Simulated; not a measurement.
Results of a calculation; reference values are marked as such.
Species: La. Configuration: [Kr] 4d10 5s2 5p4 5d1 6s2 7s2 (not the ground configuration).

Level of theory: Dirac Kohn-Sham, PBE, spin-unpolarised, spherical densities, finite nucleus; open shells are shared between the two j in proportion to 2j + 1; Fermi nuclear charge, rms radius 4.855 fm (a radial shooting solver on a logarithmic mesh with Libxc functionals).

Energy parts (hartree):
| part | energy |
|---|---|
| total | -8495.1047 |
| kinetic | 9090.5598 |
| electron-nucleus | -20636.7462 |
| Hartree | 3254.2949 |
| exchange-correlation | -203.2132 |

Orbitals (lengths in bohr, moments of r in powers of bohr; r(max) is where P^2 peaks; r(90%) holds 90 % of the orbital's charge):
orbital     occ.  eigenvalue (hartree)   r(max)  r(90%)
1s1/2          2             -1423.392  0.01608  0.0452
2s1/2          2             -227.0132  0.09109   0.166
2p1/2          2             -214.1411  0.06950   0.148
2p3/2          4             -198.9585  0.07466   0.156
3s1/2          2             -49.02876   0.2606   0.419
3p1/2          2             -43.59998   0.2472   0.413
3p3/2          4             -40.64059   0.2585   0.430
3d3/2          4             -31.12956   0.2082   0.404
3d5/2          6             -30.49642   0.2114   0.409
4s1/2          2             -10.36926   0.6086   0.939
4p1/2          2              -8.37052   0.6190   0.981
4p3/2          4              -7.74011   0.6431    1.02
4d3/2          4              -4.46099   0.6670    1.14
4d5/2          6              -4.35122   0.6749    1.16
5s1/2          2              -1.92690    1.392    2.16
5p1/2    1.33333              -1.35827    1.510    2.42
5p3/2    2.66667              -1.25475    1.569    2.51
5d3/2        0.4              -0.47494    1.976    3.46
5d5/2        0.6              -0.46314    2.001    3.51
6s1/2          2              -0.35329    3.226    5.01
7s1/2          2              -0.07392    7.685    11.3

The highest occupied level is 7s1/2 at -2.012 eV. The density falls to 0.001 e/bohr^3 at r = 5.02 bohr. Summed over all electrons, <r^2> = 211.9 bohr^2, which gives a Langevin (diamagnetic) susceptibility term of -168 x 10^-6 cm^3/mol.

Cost: the calculation behind this needed 0.15 s on one thread (processor not recorded).
